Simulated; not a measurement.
`CC([SeH])[TeH]` + `[CH3][AlH][OH]` → `[OH][AlH][CH2][SeH]` + `CC[TeH]`  (formal exchange of groups at the Se–C bond)

Gas-phase electronic energies from the program, PBE0-D4/def2-TZVP geometries. CBS: MP2 limit from def2 TZ/QZ plus the TZ coupled-cluster correction, frozen cores. DFT in def2-TZVPP. Elements past krypton have def2 core potentials. For Se, Te outer-core shells are correlated without core-valence functions, which leaves a few kJ/mol of doubt a bond. Scalar relativity is left out up to krypton. Each species was taken in one conformer, which may not be the lowest. Close contacts that the SMILES don't draw, and that count in the energies: Se···Al 2.72 Å in `[OH][AlH][CH2][SeH]`.

Task: Is it downhill or uphill in electronic energy at CCSD(T)/CBS, and by how much? (An estimate is asked.)

Result: the program gave: Downhill: ΔE = -4.8 kJ/mol.

Task: What do these levels give: revPBE-D4, BLYP-D4, ωB97X-V, BLYP, HF/def2-TZVPP, MP2/CBS(def2)? (Best estimate.)

Result: the program gave: revPBE-D4 -8.4, BLYP-D4 -3.5, ωB97X-V -6.7, BLYP -8.5, HF/def2-TZVPP -13.5, MP2/CBS(def2) 1.8 kJ/mol.

Largest T1 diagnostic among the species: 0.011.

Leaving LDA and LC-ωPBE aside and taking each functional with its dispersion term where it has one, the values, not all of them listed here, spread over 9.3 kJ/mol, from r2SCAN0-D4 to BLYP-D4. LDA lies +4.1 kJ/mol from PBE without D4. In def2-TZVPP, CCSD(T) changes the Hartree–Fock value by +7.2 kJ/mol (the triples alone add +0.9 kJ/mol) and MP2 changes it by +13.8 kJ/mol. The D4 term adds +4.2 kJ/mol with B3LYP and +2.2 kJ/mol with PBE0; it sums over pairs of atoms, weighted by their polarisabilities, and B3LYP, whose exchange is more repulsive, gets the larger term.

B3LYP here is the variant with VWN-RPA as its local correlation; programs differ in this.

Wall times of runs on species here (8 to 10 atoms): revPBE-D4/def2-TZVPP single point (4 runs), 2 to 3.2 s each; PBE-D4/def2-TZVPP single point (4 runs), 2.2 to 4.2 s each; PBE0-D4/def2-TZVPP single point (4 runs), 2.5 to 8.5 s each; r2SCAN0-D4/def2-TZVPP single point (4 runs), 5 to 8 s each; PBE0-D4/def2-TZVP relaxation (4 runs), 19 to 64 s each; CCSD(T)/def2-TZVPP single point (4 runs), 38 s to 5.9 min each. They ran on 2 to 4 threads of AMD EPYC 7R43 or Arm Neoverse V1 (where recorded). Some hosts were shared, so the times are rough. The program was a development build.
